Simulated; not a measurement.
Db12+, configuration [Rn] 5f7. Method: non-relativistic Kohn-Sham, LDA (Slater exchange, Perdew-Wang correlation), spin-polarised, spherical densities, point nucleus; open shells are filled with parallel spins first (spin-orbit coupling, left out, can overturn this in heavy ions); relativity is left out, which matters for an element this heavy; computed with a radial shooting solver on a logarithmic mesh with Libxc functionals.

Normalised radial functions P(r) = r R(r), r in bohr:

```
   r/bohr * 5f up, o 6p down (the largest magnitude, 1.31, reaches the edge; | marks zero, & curves that meet)
 0.001717                             &
 0.002645                             &
 0.004042                             &
 0.006225                             *o
 0.009513                             * o
  0.01465                             *  o
  0.02239                             *    o
  0.03449                             |*   o
   0.0527                             |o*
  0.08118                        o    |    *
    0.124                        o    |           *
   0.1911                             |     o        *
    0.292                             |     &
   0.4497            *    o           |
   0.6872  *                       o  |
    1.059             *               |                     o
    1.617                         *   |               o
    2.491                             * o
    3.807                             &
```

5f up: eigenvalue -260.66 eV, 1 radial node at r = 0.330 bohr, <r> = 0.745 bohr, 90 % of the charge inside 1.10 bohr. 6p down: eigenvalue -212.54 eV, 4 radial nodes at r = 0.0568, 0.154, 0.340, 0.721 bohr, <r> = 1.24 bohr, 90 % of the charge inside 1.72 bohr.

Cost: the calculation behind this took 0.32 s (wall time) on one thread of Intel Xeon Platinum 8488C. The host was shared, so the time is rough.
